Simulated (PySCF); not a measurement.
Predicted microwave data (PBE0/def2-SVPD in PySCF (dipole) on a GFN2-xTB geometry, gas phase) for one isomer of C3H3FN2S:

```
Rotational constants : A = 2997, B = 1723, C = 1321 MHz
Dipole components    : |μa| = 0.73 D, |μb| = 3.97 D, |μc| = 0.45 D
Inertial defect      : -79.35 u·Å²
κ                    : -0.52
```

Question: Which candidate fits, each taken in the one conformer that was computed?
A. `[F:1][CH2:2][c:3]1[n:4][cH:5][s:6][n:7]1` with F1–C2–C3–N4 86°
B. `Cc1nsc(F)n1`
C. `[N:1]#[C:2][C@@H:3]([F:4])[C:5]([NH2:6])=[S:7]` with C2–C3–C5–N6 -95°, C3–C5–N6–H -5° and 180°

Answer: C. It is N#C[C@@H](F)C(N)=S, an asymmetric top, point group C1. The candidates at the same level (rigid rotor, commonest isotopes):

```csv
SMILES,A (MHz),B (MHz),C (MHz),μa (D),μb (D),μc (D),Δ (u·Å²),point group,rotor
Cc1nsc(F)n1,4291,2016,1383,0.45,0.18,0.00,-3.12,Cs,asymmetric top
N#C[C@@H](F)C(N)=S,2997,1723,1321,0.73,3.97,0.45,-79.35,C1,asymmetric top
FCc1ncsn1,6113,1487,1294,2.31,0.77,1.11,-32.02,C1,near-prolate asymmetric top
```

`Cc1nsc(F)n1` has A 43 % too high; `FCc1ncsn1` has A 104 % too high. No structure here is proved a minimum.

Time and hardware: 3 timed runs behind this (TDDFT PBE0/def2-SVPD; inputs of 10 atoms) needed 13 to 23 s of wall time each, on one thread of various Arm Neoverse and Intel Xeon processors. The hosts were shared, so the times are rough.
